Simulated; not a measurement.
Species: C2H10Si2 (charge 0, singlet). SMILES: [SiH3]CC[SiH3]

Atoms: Si1, C2, C3, Si4, H5, H6, H7, H8, H9, H10, H11, H12, H13, H14. Bonds: Si1-C2, Si1-H5, Si1-H6, Si1-H7, C2-C3, C2-H8, C2-H9, C3-Si4, C3-H10, C3-H11, Si4-H12, Si4-H13, Si4-H14.

Optimised bond lengths (Å) and angles (degrees) at several levels: HF/def2-TZVP with the program; r2SCAN/def2-TZVP with the program; B3LYP-D3(BJ)/def2-TZVP with the program.

| coordinate | HF/def2-TZVP | r2SCAN/def2-TZVP | B3LYP-D3(BJ)/def2-TZVP |
|---|---|---|---|
| Si1-C2 | 1.884 | 1.880 | ___ |
| Si1-H5 | 1.479 | 1.488 | ___ |
| C2-C3 | 1.543 | 1.542 | 1.542 |
| C2-H8 | 1.088 | 1.096 | ___ |
| C3-Si4 | 1.884 | 1.880 | ___ |
| C2-Si1-H5 | 110.3 | 109.8 | ___ |
| C2-Si1-H6 | 110.7 | 111.5 | ___ |
| H5-Si1-H6 | 108.6 | 108.7 | 108.7 |
| H5-Si1-H7 | 108.3 | 108.2 | 108.3 |
| Si1-C2-C3 | 114.0 | 112.8 | ___ |

### Question
Fill in the missing entries.

### Answer

- Si1-C2, B3LYP-D3(BJ)/def2-TZVP: 1.882
- Si1-H5, B3LYP-D3(BJ)/def2-TZVP: 1.484
- C2-H8, B3LYP-D3(BJ)/def2-TZVP: 1.094
- C3-Si4, B3LYP-D3(BJ)/def2-TZVP: 1.882
- C2-Si1-H5, B3LYP-D3(BJ)/def2-TZVP: 109.9
- C2-Si1-H6, B3LYP-D3(BJ)/def2-TZVP: 111.3
- Si1-C2-C3, B3LYP-D3(BJ)/def2-TZVP: 113.1
